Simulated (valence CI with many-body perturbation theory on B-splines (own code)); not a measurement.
## Which ion has this spectrum?

A relativistic CI+MBPT calculation for an atom or ion with 51 electrons gives these levels (cm⁻¹):

```tsv
J	Parity	E	g
5/2	odd	0	0.76
7/2	odd	168006	0.97
5/2	odd	180600	0.91
3/2	odd	188308	0.84
1/2	odd	205276	-0.06
15/2	odd	213047	0.99
9/2	odd	219660	1.00
11/2	odd	232664	1.00
13/2	odd	238446	0.99
7/2	odd	251787	1.06
9/2	odd	275353	1.07
5/2	odd	293248	1.24
11/2	odd	303969	1.10
3/2	odd	314543	1.49
```

The energies are calculated, and their last digits are not significant.

Q: Which is it?
A. Fm49+
B. Rf53+
C. No51+
D. Lr52+

A: C. No51+, ground level (4f5/2^5) J=5/2.

Run time: the run behind this took 7 min on one thread of Intel Xeon at 2.3 GHz. The host was shared, so the time is rough.
